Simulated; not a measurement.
Consider the ligand exchange at a B–C bond: `CB(F)[SiH3]` + NH₃ → `NB(F)[SiH3]` + CH₄.

Isolated molecules relaxed with PBE0-D4/def2-TZVP; ΔE leaves out vibrations. CCSD(T)/CBS adds triple-zeta CCSD(T) − MP2 to the extrapolated MP2 energy (def2 sets, frozen cores). This one scheme is used for every species. DFT in def2-TZVPP. B3LYP here is the variant with VWN-RPA as its local correlation; programs differ in this. HSE06 is defined as in plane-wave codes. One conformer a species, not always the lowest.

(1) Is it downhill or uphill in electronic energy at CCSD(T)/CBS, and by how much? (Estimate.)

(2) What do these levels give: LDA (SPW92), BLYP-D4, r2SCAN-D4, HSE06-D4, CAM-B3LYP-D4, B2PLYP, PBE0, B3LYP, MP2/def2-SVP, CCSD/def2-SVP, CCSD(T)/def2-TZVPP, CCSD/CBS(def2)? (Best estimate.)

Largest T1 diagnostic among the species: 0.013.

Results:

(1) The program gave: Downhill: ΔE = -130.4 kJ/mol.

(2) Computed: LDA (SPW92) -137.6, BLYP-D4 -135.0, r2SCAN-D4 -134.5, HSE06-D4 -131.8, CAM-B3LYP-D4 -137.7, B2PLYP -136.2, PBE0 -132.2, B3LYP -136.5, MP2/def2-SVP -149.4, CCSD/def2-SVP -146.4, CCSD(T)/def2-TZVPP -132.2, CCSD/CBS(def2) -130.3 kJ/mol.

Leaving LDA and LC-ωPBE aside and taking each functional with its dispersion term where it has one, the values, not all of them listed here, spread over 8.3 kJ/mol, from CAM-B3LYP-D4 to revPBE-D4. LDA lies −6.4 kJ/mol from PBE without D4. At CCSD(T), def2-SVP lies −16.6 kJ/mol from the extrapolated value and def2-TZVPP −1.8 kJ/mol.

Wall times of runs on species here (4 to 10 atoms): BLYP-D4/def2-TZVPP single point (4 runs), 0.25 to 2.8 s each; LC-wPBE/def2-TZVPP single point (2 runs), 0.75 to 2.4 s each; r2SCAN-D4/def2-TZVPP single point (4 runs), 0.6 to 6.5 s each; PBE0-D4/def2-TZVP vibrational analysis (4 runs), 1.7 s to 2.4 min each. They ran on 2 threads of AMD EPYC 7R13 or Arm Neoverse V2 (where recorded). Some hosts were shared, and the program was a development build.
